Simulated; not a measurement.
Consider the formal exchange of groups at the Al–Si bond: `[AlH2][SiH]([SiH3])CCl` + `C=C(N)N` → `C=[C](N)[AlH2]` + `N[SiH]([SiH3])CCl`.

Isolated molecules relaxed with PBE0-D4/def2-TZVP; ΔE leaves out vibrations. CCSD(T)/CBS is the MP2 limit (def2-TZVPP, def2-QZVPP) plus CCSD(T) − MP2 in def2-TZVPP, frozen cores. DFT in def2-TZVPP. B3LYP here is the variant with VWN-RPA as its local correlation; programs differ in this. Each species was taken in one conformer, which may not be the lowest. Close contacts that the SMILES don't draw, and that count in the energies: Cl···Al 2.56 Å in `[AlH2][SiH]([SiH3])CCl`.

(1) Is it downhill or uphill in electronic energy at CCSD(T)/CBS, and by how much? (An estimate is asked.)

(2) What do these levels give: PBE-D4, r2SCAN-D4, B3LYP-D4, ωB97X-V, ωB97M-V, PBE, MP2/def2-TZVPP, CCSD/def2-TZVPP, HF/def2-QZVPP, SCS-MP2/def2-QZVPP, HF/CBS(def2), CCSD/CBS(def2)? (Best estimate.)

Largest T1 diagnostic among the species: 0.012.

## Answers

(1) The calculation gave: Downhill: ΔE = -13.0 kcal/mol.

(2) Computed: PBE-D4 -6.9, r2SCAN-D4 -9.7, B3LYP-D4 -13.2, ωB97X-V -11.3, ωB97M-V -12.7, PBE -7.1, MP2/def2-TZVPP -14.1, CCSD/def2-TZVPP -12.9, HF/def2-QZVPP -17.0, SCS-MP2/def2-QZVPP -15.5, HF/CBS(def2) -17.1, CCSD/CBS(def2) -13.9 kcal/mol.

In def2-TZVPP, CCSD(T) changes the Hartree–Fock value by +4.4 kcal/mol (the triples alone add +0.9 kcal/mol) and MP2 changes it by +2.4 kcal/mol.

Wall-clock times of runs on species here (10 to 13 atoms): PBE-D4/def2-TZVPP single point (4 runs), 1.6 to 3.3 s each; B3LYP-D4/def2-TZVPP single point (4 runs), 3.2 to 6.5 s each; MP2/def2-QZVPP single point (4 runs), 14 to 25 s each; PBE0-D4/def2-TZVP vibrational analysis (3 runs), 92 s to 3.1 min each. They ran on 2 to 4 threads of various AMD EPYC, Arm Neoverse and Intel Xeon processors. The hosts were shared with other jobs. The program was a development build.
